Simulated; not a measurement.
`[SiH3]CSSS` + `SC1CO1` → `[SiH3]SC1CO1` + `CSSS`  (ligand exchange at the Si–C bond)

Program: an electronic-structure code. Geometries: PBE0-D4/def2-TZVP. ΔE: electronic, gas phase. CCSD(T)/CBS is the MP2 limit (def2-TZVPP, def2-QZVPP) plus CCSD(T) − MP2 in def2-TZVPP, frozen cores. DFT in def2-TZVPP. Each species was taken in one conformer, which may not be the lowest.

`[SiH3]CSSS`:

```xyz
11

Si   -1.365   -0.068    1.031
C    -0.609    0.536   -0.584
S     0.870    1.559   -0.353
S     2.253    0.265    0.371
S     3.052   -0.740   -1.235
H    -1.778    1.110    1.834
H    -2.559   -0.905    0.731
H    -0.388   -0.878    1.798
H    -0.378   -0.273   -1.281
H    -1.320    1.197   -1.092
H     2.224   -1.802   -1.222
```

`SC1CO1`:

Cartesian coordinates in Å:
```
S -0.744 -1.565 -0.873
C -0.635 -0.126 0.168
C 0.491 0.796 0.191
O 0.256 -0.119 1.258
H 0.570 -1.659 -1.133
H -1.633 0.249 0.383
H 0.334 1.845 0.431
H 1.361 0.580 -0.424
```

`[SiH3]SC1CO1`:

Cartesian coordinates in Å:
```
Si -0.283 0.104 2.128
S 0.579 -1.053 0.551
C -0.170 -0.205 -0.836
C 0.572 -0.099 -2.086
O 0.371 1.028 -1.247
H 0.070 -0.606 3.380
H -1.759 0.156 1.959
H 0.250 1.488 2.157
H -1.256 -0.256 -0.859
H 0.033 -0.083 -3.029
H 1.592 -0.473 -2.119
```

`CSSS`:

Z-matrix (Å, degrees):
```
C
S 1 1.801
H 1 1.089 2 110.8
H 1 1.092 2 106.4 3 -119.0
H 1 1.090 2 110.2 3 122.8
S 2 2.030 1 102.8 3 -58.1
S 6 2.056 2 107.7 1 -80.3
H 7 1.347 6 98.3 2 -85.2
```

| level | ΔE (kJ/mol) |
| --- | --- |
| PBE | -68.3 |
| SCS-MP2/def2-TZVPP | -66.2 |

Question: What does CCSD(T)/CBS give? (Best estimate.)

Answer: the program gave: -65.0 kJ/mol. The listed levels differ from it by -3.3, -1.2 kJ/mol.

Largest T1 diagnostic among the species: 0.014.

The D4 term adds +3.5 kJ/mol with B3LYP and +2.1 kJ/mol with PBE0; it sums over pairs of atoms, weighted by their polarisabilities, and B3LYP, whose exchange is more repulsive, gets the larger term. In def2-TZVPP, CCSD(T) changes the Hartree–Fock value by +10.9 kJ/mol (the triples alone add +0.9 kJ/mol) and MP2 changes it by +7.9 kJ/mol.

B3LYP here is the variant with VWN-RPA as its local correlation; programs differ in this.

CCSD(T)/CBS has its own doubt, a few kJ/mol and more with outer-core shells, so smaller differences from it don't rank the levels.

Wall-clock times of runs on species here (8 to 11 atoms): PBE0-D4/def2-TZVPP single point (4 runs), 1.1 to 5.5 s each on 2 to 4 threads; MP2/def2-QZVPP single point (4 runs), 7.5 to 42 s each on 2 to 4 threads; PBE0-D4/def2-TZVP relaxation (4 runs), 16 to 60 s each on 2 to 4 threads; CCSD(T)/def2-TZVPP single point (4 runs), 41 s to 4.4 min each on 2 to 4 threads; PBE0-D4/def2-TZVP vibrational analysis (2 runs), 99 s to 2.3 min each on 2 threads. They ran on AMD EPYC 9R45 or Arm Neoverse V1. The hosts were shared with other jobs. The program was a development build.
